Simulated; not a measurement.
Input (RI-MP2/def2-QZVPPD):
A basis named .json is the Basis Set Exchange file of that set.

Input:
```yaml
crystal:
  periodic: [false, false, false]
  atoms:
    - {symbol: Si, position_ang: [-0.00000000, -0.00000000, -1.07781535]}
    - {symbol: Cl, position_ang: [0.00000000, 0.00000000, 0.88761264]}
basis:
  gaussian:
    orbitals: def2-QZVPPD.json
    fitting: {mean_field: def2-universal-jkfit, correlation: def2-QZVPPD-RIFIT.json}
total_charge: 1
magnetization: {spin_polarized: false}
correlation: {method: mp2, electrons: outside_noble_gas}
```

Output:

```
Functional definition: HF
integrals: 0.07 GiB planned
256 factors; integrals over basis functions are off by at most 1.5e0 eV
366 factors; integrals over basis functions are off by at most 7.5e-1 eV
mean field: 0.26 GiB planned
mean field evaluation 1: about -20357.0890 eV, gradient 2.9e1 eV
mean field evaluation 2: about -20359.0030 eV, gradient 1.8e1 eV
mean field evaluation 4: about -20359.6676 eV, gradient 7.0e-1 eV
mean field evaluation 8: about -20359.6711 eV, gradient 9.0e-7 eV
mean field -20359.67105980 eV, -748.2041111668 hartree, gradient 9.0e-7 eV, S^2 0.000000; 0 other end points of the search recorded, 0 dependent functions left out
10 core orbitals not correlated
reference -20359.67105980 eV, -748.2041111668 hartree; 5, 5 occupied and 140, 140 virtual orbitals, 366 factors
second order -7.66500089 eV of doubles, -0.00000000 eV of singles
Total energy: -20367.33606068 eV, -748.4857947539 hartree
```
